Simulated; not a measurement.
`[CH3][Cd][O]C(C)(C)C` + CH₄ → dimethylcadmium + tert-butanol  (formal exchange of groups at a Cd–O bond)

Gas-phase electronic energies from the program, PBE0-D4/def2-TZVP geometries. CCSD(T)/CBS adds triple-zeta CCSD(T) − MP2 to the extrapolated MP2 energy (def2 sets, frozen cores). This one scheme is used for every species. Functionals use def2-TZVPP. Elements past krypton have def2 core potentials. For Cd outer-core shells are correlated without core-valence functions, which leaves a few kJ/mol of doubt a bond. One conformer a species, not always the lowest.

| level | ΔE (kcal/mol) |
| --- | --- |
| revPBE | 9.4 |
| r2SCAN | 11.9 |

Question: What does CCSD(T)/CBS give? (Best estimate.)

Answer: the program gave: +11.1 kcal/mol. The listed levels differ from it by -1.7, 0.8 kcal/mol.

Largest T1 diagnostic among the species: 0.014.

At CCSD(T), def2-SVP lies +3.7 kcal/mol from the extrapolated value and def2-TZVPP −0.2 kcal/mol. From PBE to PBE0 (25 % exact exchange), in def2-TZVPP and without D4, ΔE moves by −1.1 kcal/mol. The D4 term adds +2.2 kcal/mol with B3LYP and +1.3 kcal/mol with PBE0; it sums over pairs of atoms, weighted by their polarisabilities, and B3LYP, whose exchange is more repulsive, gets the larger term.

B3LYP here is the variant with VWN-RPA as its local correlation; programs differ in this.

CCSD(T)/CBS has its own doubt, a few kJ/mol and more with outer-core shells, so smaller differences from it don't rank the levels.

Wall-clock times of runs on species here (5 to 19 atoms): PBE0-D4/def2-TZVPP single point (4 runs), 0.25 to 10 s each on 2 to 4 threads, plus one NVIDIA H100 GPU for one of the runs; CCSD(T)/def2-TZVPP single point (4 runs), 0.55 s to 17 min each on 2 to 4 threads, plus one NVIDIA H100 GPU for one of the runs. They ran on AMD EPYC 7R13 or Arm Neoverse V1 (where recorded). Some hosts and some GPUs were shared, and the program was a development build.
